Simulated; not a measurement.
Values are calculated unless marked as measured or tabulated.
Sg2+, 104 electrons, occupied as [Rn] 5f14 6d3 7s1. Level of theory: scalar-relativistic Kohn-Sham, exchange-only LDA, spin-polarised, spherical densities, finite nucleus; open shells are filled with parallel spins first (spin-orbit coupling, left out, can overturn this in heavy ions); Fermi nuclear charge, rms radius 5.97 fm (estimated from 0.836 A^(1/3) + 0.57 fm) (a radial shooting solver on a logarithmic mesh with Libxc functionals).

Local quantities along the radius. ELF = 1/(1 + alpha^2) is the electron localisation function; alpha = (tau - tau_W)/tau_unif compares the Pauli kinetic energy density with that of the uniform gas (summed over spins). tau is taken from the large components.

r (bohr)     ELF    alpha
0.0008851  1.000  0.01726
0.001209   1.000  0.02173
0.001652   0.999  0.02870
0.002239   0.998  0.03998
0.003059   0.996  0.06082
0.004179   0.990   0.1024
0.005709   0.963   0.1949
0.007799   0.852   0.4166
0.01065    0.553   0.8997
0.01456    0.339    1.397
0.01989    0.451    1.103
0.02717    0.701   0.6525
0.03682    0.730   0.6081
0.0503     0.459    1.086
0.06872    0.392    1.244
0.09388    0.675   0.6935
0.1282     0.551   0.9021
0.1752     0.357    1.342
0.2394     0.691   0.6691
0.327      0.516   0.9682
0.4467     0.353    1.354
0.6055     0.644   0.7434
0.8271     0.501   0.9983
1.13       0.487    1.027
1.544      0.490    1.020
2.109      0.402    1.220
2.881      0.415    1.188
3.936      0.219    1.888
5.377      0.018    7.376
7.346      0.000    83.19

On this mesh the ELF has minima near r = 0.015, 0.059, 0.18, 0.38 bohr, which separate the shells, and maxima near 0.032 (0.75), 0.11 (0.68), 0.24 (0.69), 0.61 (0.64), 1.3 (0.51), 2.9 (0.41).

Timing: the run behind this needed 0.48 s of wall time on one thread (processor not recorded).
